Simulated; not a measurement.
Values are calculated unless marked as measured or tabulated.
The nobelium ion No+, 101 electrons, occupied as [Rn] 5f14 7s1 (the NIST ground configuration). Code: a radial shooting solver on a logarithmic mesh with Libxc functionals. Model: Dirac Kohn-Sham, BLYP, spin-unpolarised, spherical densities, point nucleus.

X-ray form factor f0, the Fourier transform of the density (f0(0) = 101):

| sin(theta)/lambda (1/angstrom) | f0 (electrons) |
|---|---|
| 0.05 | 99.837 |
| 0.1 | 96.746 |
| 0.15 | 92.503 |
| 0.2 | 87.722 |
| 0.25 | 82.790 |
| 0.3 | 77.958 |
| 0.4 | 69.168 |
| 0.5 | 61.846 |
| 0.6 | 55.854 |
| 0.8 | 46.749 |
| 1 | 40.139 |
| 1.25 | 33.892 |
| 1.5 | 28.875 |
| 2 | 21.152 |

Cost: the run behind this needed 0.24 s on one thread (processor not recorded).
